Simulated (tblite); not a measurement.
C₇H₇N₂ (charge +1).
Atom-mapped SMILES: `[CH3:1][n+:2]1[cH:3][cH:4][c:5]([C:6]#[N:7])[cH:8][cH:9]1` (hydrogens: H10, H11, H12 on C1; H13 on C3; H14 on C4; H15 on C8; H16 on C9)

Structure used (GFN2-xTB), in Å, numbered top down from 1:
```
atom  x, y, z in Å
C1    -2.4461   -0.0227   -0.0676
N2    -1.0014   -0.0012   -0.0450
C3    -0.3186   -1.1143   -0.3458
C4     1.0576   -1.1460   -0.3107
C5     1.7529    0.0132    0.0492
C6     3.1724    0.0271    0.0983
N7     4.3143    0.0445    0.1404
C8     1.0214    1.1636    0.3617
C9    -0.3539    1.1180    0.3043
H10   -2.8417    0.9741   -0.2531
H11   -2.8057   -0.6972   -0.8432
H12   -2.8292   -0.3713    0.8947
H13   -0.8915   -1.9893   -0.6181
H14    1.5876   -2.0526   -0.5593
H15    1.5251    2.0756    0.6427
H16   -0.9509    1.9874    0.5402
```

The geometry is computed with GFN2-xTB (gas phase).

Masses are those of the commonest isotopes; rigid-rotor values at the optimised geometry. 

What are A, B and C (GHz)?

Ia = 88.29, Ib = 503.85, Ic = 588.98 u·Å²; 505379 MHz·u·Å²/I gives 5724, 1003 and 858.1 MHz, that is A = 5.7238, B = 1.0030, C = 0.8581 GHz.

Classify the top.

A near-prolate asymmetric top. Ray's parameter κ = (2B − A − C)/(A − C) = -0.940; −1 is the prolate and +1 the oblate limit.

What does the inertial defect say?

Not planar: Δ = Ic − Ia − Ib = -3.16 u·Å². For a rigid frame Δ = −2 Σ m c², so Σ m c² = 1.58 u·Å² lies off the ab plane: 1.57 from hydrogen and 0.01 from heavier atoms. The atom farthest from that plane is 1.05 Å away.

Give the other two planar moments, Paa and Pbb, and the rms extents of the mass along the axes.

Paa = Σ m a² = (Ib + Ic − Ia)/2 = 502.27 and Pbb = Σ m b² = (Ia + Ic − Ib)/2 = 86.71 u·Å². With the mass M = 119.06 u, the rms extents √(P/M) along a, b and c are 2.05, 0.85, 0.12 Å.

Its lowest GFN2-xTB frequency is 19i cm⁻¹, too small to tell a flat minimum from a shallow saddle. Constants of a rigid frame at the computed geometry: no zero-point averaging, no centrifugal distortion.

The run took 0.15 s of wall time on one thread, Arm Neoverse V1 (aarch64), shared host with 32 logical CPUs at a one-minute load of 9.0. These figures are those of the optimisation.
